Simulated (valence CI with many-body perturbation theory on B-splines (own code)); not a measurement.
**No⁶⁹⁺: electric-dipole lines**

Method: relativistic CI+MBPT: five valence electrons over a frozen Dirac-Fock core [Ar] 3d10, radial functions for each j: 9 s, 9 p, 8 d, 6 f, 3 g, 1 h, with the one-electron correlation potential Σ1, the two-electron term Σ2, the three-electron term Σ3, Breit, model QED; selected CI, second order for the rest (own B-spline code, finite nucleus).

No measured spectrum was set against this ion. As an estimate, large intervals hold to a few tenths of a per cent, small ones and those within an open d or f shell to about a per cent. Among the levels kept, up to 550 cm⁻¹ of a level comes from second order outside the variational space, and about a tenth of that is noise between levels of different J, which matters for small intervals.

Lines 1 to 50 of 227 in falling wavelength, among levels below 1217.9 eV, chosen from the strongest by gf and those to the six lowest levels. Wavelengths and rates use the calculated energies. Electric multipoles are in the length gauge, E1 and E2 with the static RPA response of the core. Weak lines are less certain than strong ones. Lines between different terms over intervals too small for the method are left out, as are lines whose strength nearly cancels.

Levels are named by their leading jj configuration (3d3/2^4 stands for four electrons in 3d with j = 3/2), which in mixed levels can hold well under half, so a name can repeat and another be missing. Letters in brackets count levels of one name in rising energy.

| λ vac (nm) | Upper | Lower | A (s⁻¹) | S (a.u.) |
| --- | --- | --- | --- | --- |
| 8.600 | (4s 4p1/2^2 4p3/2 4d3/2) J=5/2 [a] | (4s^2 4p1/2 4p3/2 4d3/2) J=3/2 [b] | 8.34e+09 | 1.57e-02 |
| 7.906 | (4s 4p1/2^2 4p3/2 4d3/2) J=7/2 | (4s^2 4p1/2 4p3/2 4d3/2) J=5/2 [b] | 2.21e+10 | 4.31e-02 |
| 7.640 | (4s^2 4p1/2 4p3/2^2) J=3/2 | (4s^2 4p1/2^2 4d5/2) J=5/2 | 4.04e+06 | 3.56e-06 |
| 7.452 | (4s 4p1/2^2 4p3/2 4d3/2) J=3/2 [b] | (4s^2 4p1/2 4p3/2 4d3/2) J=1/2 [b] | 8.63e+09 | 7.05e-03 |
| 7.405 | (4s 4p1/2^2 4p3/2 4d3/2) J=3/2 [b] | (4s^2 4p1/2 4p3/2 4d3/2) J=3/2 [b] | 1.97e+10 | 1.58e-02 |
| 7.338 | (4s 4p1/2^2 4p3/2 4d5/2) J=9/2 | (4s^2 4p1/2 4p3/2 4d5/2) J=9/2 | 2.44e+10 | 4.76e-02 |
| 7.316 | (4s 4p1/2^2 4p3/2 4d5/2) J=7/2 [a] | (4s^2 4p1/2 4p3/2 4d5/2) J=7/2 [b] | 1.53e+10 | 2.36e-02 |
| 7.285 | (4s^2 4p1/2 4p3/2^2) J=5/2 | (4s^2 4p1/2^2 4d5/2) J=5/2 | 8.71e+06 | 9.97e-06 |
| 7.222 | (4s 4p1/2^2 4p3/2 4d3/2) J=5/2 [a] | (4s^2 4p1/2 4p3/2 4d3/2) J=7/2 | 7.20e+09 | 8.04e-03 |
| 7.197 | (4s 4p1/2^2 4p3/2 4d5/2) J=7/2 [a] | (4s^2 4p1/2 4p3/2 4d5/2) J=5/2 [b] | 2.14e+10 | 3.14e-02 |
| 7.141 | (4s 4p1/2^2 4p3/2^2) J=5/2 | (4s^2 4p1/2 4p3/2^2) J=5/2 | 2.76e+10 | 2.97e-02 |
| 7.085 | (4s 4p1/2^2 4p3/2 4d3/2) J=1/2 [b] | (4s^2 4p1/2 4p3/2 4d3/2) J=1/2 [b] | 2.75e+10 | 9.67e-03 |
| 6.951 | (4s 4p1/2^2 4p3/2 4d5/2) J=9/2 | (4s^2 4p1/2 4p3/2 4d5/2) J=7/2 [a] | 4.45e+10 | 7.38e-02 |
| 6.933 | (4s 4p1/2^2 4p3/2 4d3/2) J=5/2 [a] | (4s^2 4p1/2 4p3/2 4d3/2) J=3/2 [a] | 1.09e+10 | 1.08e-02 |
| 6.930 | (4s 4p1/2^2 4p3/2 4d3/2) J=5/2 [b] | (4s^2 4p1/2 4p3/2 4d3/2) J=5/2 [b] | 2.09e+10 | 2.06e-02 |
| 6.920 | (4s 4p1/2^2 4p3/2 4d5/2) J=5/2 [a] | (4s^2 4p1/2 4p3/2 4d5/2) J=5/2 [a] | 3.45e+10 | 3.39e-02 |
| 6.900 | (4s 4p1/2^2 4p3/2 4d3/2) J=3/2 [a] | (4s^2 4p1/2 4p3/2 4d3/2) J=3/2 [a] | 2.66e+10 | 1.73e-02 |
| 6.897 | (4s 4p1/2^2 4p3/2 4d5/2) J=7/2 [b] | (4s^2 4p1/2 4p3/2 4d5/2) J=7/2 [b] | 1.26e+10 | 1.63e-02 |
| 6.877 | (4s 4p1/2^2 4p3/2 4d3/2) J=1/2 [a] | (4s^2 4p1/2 4p3/2 4d3/2) J=1/2 [a] | 4.10e+10 | 1.32e-02 |
| 6.876 | (4s 4p1/2^2 4p3/2 4d3/2) J=1/2 [a] | (4s^2 4p1/2 4p3/2 4d3/2) J=3/2 [a] | 1.84e+10 | 5.89e-03 |
| 6.873 | (4s 4p1/2^2 4p3/2 4d3/2) J=7/2 | (4s^2 4p1/2 4p3/2 4d3/2) J=7/2 | 3.56e+10 | 4.56e-02 |
| 6.872 | (4s 4p1/2^2 4p3/2 4d3/2) J=5/2 [a] | (4s^2 4p1/2 4p3/2 4d3/2) J=5/2 [a] | 3.43e+10 | 3.30e-02 |
| 6.839 | (4s 4p1/2^2 4p3/2 4d3/2) J=3/2 [a] | (4s^2 4p1/2 4p3/2 4d3/2) J=5/2 [a] | 2.89e+10 | 1.82e-02 |
| 6.829 | (4s 4p1/2^2 4p3/2^2) J=5/2 | (4s^2 4p1/2 4p3/2^2) J=3/2 | 3.91e+10 | 3.69e-02 |
| 6.804 | (4s 4p1/2^2 4p3/2 4d5/2) J=5/2 [a] | (4s^2 4p1/2 4p3/2 4d5/2) J=3/2 [a] | 4.41e+10 | 4.12e-02 |
| 6.791 | (4s 4p1/2^2 4p3/2 4d5/2) J=7/2 [b] | (4s^2 4p1/2 4p3/2 4d5/2) J=5/2 [b] | 2.04e+10 | 2.53e-02 |
| 6.728 | (4s 4p1/2^2 4p3/2 4d5/2) J=1/2 | (4s^2 4p1/2 4p3/2 4d5/2) J=3/2 [b] | 7.36e+10 | 2.21e-02 |
| 6.672 | (4s 4p1/2^2 4p3/2 4d5/2) J=3/2 [b] | (4s^2 4p1/2 4p3/2 4d5/2) J=1/2 | 3.86e+10 | 2.26e-02 |
| 6.638 | (4s 4p1/2^2 4p3/2^2) J=1/2 | (4s^2 4p1/2 4p3/2^2) J=1/2 | 8.83e+10 | 2.55e-02 |
| 6.602 | (4s 4p1/2^2 4p3/2 4d5/2) J=3/2 [b] | (4s^2 4p1/2 4p3/2 4d5/2) J=3/2 [b] | 5.19e+10 | 2.95e-02 |
| 6.576 | (4s 4p1/2^2 4p3/2^2) J=3/2 | (4s^2 4p1/2 4p3/2^2) J=1/2 | 1.00e+08 | 5.63e-05 |
| 6.555 | (4s 4p1/2^2 4p3/2 4d3/2) J=7/2 | (4s^2 4p1/2 4p3/2 4d3/2) J=5/2 [a] | 7.80e+09 | 8.67e-03 |
| 6.541 | (4s 4p1/2^2 4p3/2 4d5/2) J=3/2 [a] | (4s^2 4p1/2 4p3/2 4d5/2) J=5/2 [a] | 6.25e+10 | 3.45e-02 |
| 6.470 | (4s 4p1/2^2 4p3/2 4d5/2) J=7/2 [a] | (4s^2 4p1/2 4p3/2 4d5/2) J=9/2 | 2.90e+10 | 3.10e-02 |
| 6.438 | (4s 4p1/2^2 4p3/2 4d5/2) J=3/2 [a] | (4s^2 4p1/2 4p3/2 4d5/2) J=3/2 [a] | 1.72e+10 | 9.08e-03 |
| 6.335 | (4s 4p1/2^2 4p3/2 4d5/2) J=5/2 [b] | (4s^2 4p1/2 4p3/2 4d5/2) J=7/2 [b] | 8.96e+10 | 6.75e-02 |
| 6.246 | (4s 4p1/2^2 4p3/2 4d5/2) J=5/2 [b] | (4s^2 4p1/2 4p3/2 4d5/2) J=5/2 [b] | 3.17e+10 | 2.29e-02 |
| 6.209 | (4s 4p1/2^2 4p3/2^2) J=3/2 | (4s^2 4p1/2 4p3/2^2) J=5/2 | 1.02e+11 | 4.84e-02 |
| 6.167 | (4s 4p1/2^2 4p3/2 4d5/2) J=7/2 [a] | (4s^2 4p1/2 4p3/2 4d5/2) J=7/2 [a] | 1.35e+10 | 1.25e-02 |
| 6.140 | (4s 4p1/2^2 4p3/2 4d5/2) J=7/2 [b] | (4s^2 4p1/2 4p3/2 4d5/2) J=9/2 | 6.68e+10 | 6.11e-02 |
| 6.135 | (4s 4p1/2^2 4p3/2 4d3/2) J=3/2 [b] | (4s^2 4p1/2 4p3/2 4d3/2) J=1/2 [a] | 1.63e+10 | 7.44e-03 |
| 6.124 | (4s 4p1/2^2 4p3/2 4d3/2) J=5/2 [b] | (4s^2 4p1/2 4p3/2 4d3/2) J=7/2 | 9.79e+10 | 6.66e-02 |
| 6.087 | (4s 4p1/2^2 4p3/2 4d3/2) J=3/2 [b] | (4s^2 4p1/2 4p3/2 4d3/2) J=5/2 [a] | 5.42e+10 | 2.41e-02 |
| 6.024 | (4s 4p1/2^2 4p3/2^2) J=1/2 | (4s^2 4p1/2 4p3/2^2) J=3/2 | 5.89e+08 | 1.27e-04 |
| 5.972 | (4s 4p1/2^2 4p3/2^2) J=3/2 | (4s^2 4p1/2 4p3/2^2) J=3/2 | 3.42e+10 | 1.44e-02 |
| 5.932 | (4s 4p1/2^2 4p3/2 4d5/2) J=3/2 [b] | (4s^2 4p1/2 4p3/2 4d5/2) J=5/2 [a] | 2.05e+10 | 8.46e-03 |
| 5.915 | (4s 4p1/2^2 4p3/2 4d3/2) J=5/2 [b] | (4s^2 4p1/2 4p3/2 4d3/2) J=3/2 [a] | 8.92e+09 | 5.46e-03 |
| 5.884 | (4s 4p1/2^2 4p3/2 4d3/2) J=1/2 [b] | (4s^2 4p1/2 4p3/2 4d3/2) J=3/2 [a] | 7.83e+10 | 1.58e-02 |
| 5.867 | (4s 4p1/2^2 4p3/2 4d5/2) J=7/2 [b] | (4s^2 4p1/2 4p3/2 4d5/2) J=7/2 [a] | 3.13e+10 | 2.49e-02 |
| 5.403 | (4s 4p1/2^2 4p3/2 4d3/2) J=5/2 [a] | (4s 4p1/2^2 4p3/2^2) J=3/2 | 1.63e+10 | 7.63e-03 |

The calculation behind this took 7 min of wall time on one thread of Arm Neoverse N1. The host was shared with other jobs.
